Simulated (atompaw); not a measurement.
**phosphorus (P) PAW (atompaw): all-electron and pseudo phase curves**

```
Element                 : P
Generator               : atompaw 4.2.0.5
Type                    : PAW
Functional              : PBE
Relativity              : scalar-relativistic
Frozen core             : [He]
Valence charge          : 13
Reference configuration : 2s2 2p6 3s2 3p2 (charge +1)
Partial waves           : 2s (bound); 3s (bound); 2p (bound); 3p (bound)
Local potential         : troulliermartins scheme with l = 2 at 0 Ry, radius 0.85 bohr
Core correction         : smooth core density matched at 0.60 bohr
Augmentation charge     : sinc compensation charge, radius 1.00 bohr; PAW radius 1.00 bohr; waves and projectors: bloechl
```

The phase is arctan(r·u′/u) with u = r·R(r), unwrapped; energies in Ry, scanned from -16 to 5 Ry. A pole is an energy at which the radial function vanishes at the test radius. The pseudo phase is shifted by a multiple of π to meet the all-electron one at the reference energy, and phase errors are pseudo minus all-electron; the curves can meet again beyond the range given. Levels narrower than the energy grid can be missing from the lists of poles.

```json
{"channel": "s", "radius (bohr)": "1.01", "reference energy (Ry)": "-1.71", "poles, all-electron": "-12.28", "poles, pseudo": "-12.28", "unbroken range about the reference energy with phases within 0.05 rad": "the whole range", "phase error 1 Ry above the reference energy (rad)": "-0.000"}
{"channel": "p", "radius (bohr)": "1.01", "reference energy (Ry)": "-1.04", "poles, all-electron": "-8.81", "poles, pseudo": "-8.81", "unbroken range about the reference energy with phases within 0.05 rad": "the whole range", "phase error 1 Ry above the reference energy (rad)": "+0.000"}
```

Phases in the s channel:

| E (Ry) | all-electron | pseudo |
| --- | --- | --- |
| -16.00 | 0.962 | 0.962 |
| -15.04 | 0.519 | 0.518 |
| -14.08 | -0.827 | -0.827 |
| -13.12 | -1.412 | -1.412 |
| -12.16 | -1.585 | -1.585 |
| -11.20 | -1.668 | -1.668 |
| -10.24 | -1.719 | -1.720 |
| -9.28 | -1.758 | -1.758 |
| -8.32 | -1.789 | -1.790 |
| -7.36 | -1.818 | -1.819 |
| -6.40 | -1.847 | -1.847 |
| -5.44 | -1.876 | -1.876 |
| -4.48 | -1.907 | -1.907 |
| -3.52 | -1.941 | -1.941 |
| -2.56 | -1.981 | -1.981 |
| -1.60 | -2.028 | -2.028 |
| -0.64 | -2.086 | -2.086 |
| 0.32 | -2.159 | -2.159 |
| 1.28 | -2.253 | -2.254 |
| 2.24 | -2.380 | -2.381 |
| 3.20 | -2.554 | -2.557 |
| 4.16 | -2.789 | -2.796 |

Run time: the atompaw run behind this took 1.6 s of wall time on one thread (processor not recorded).
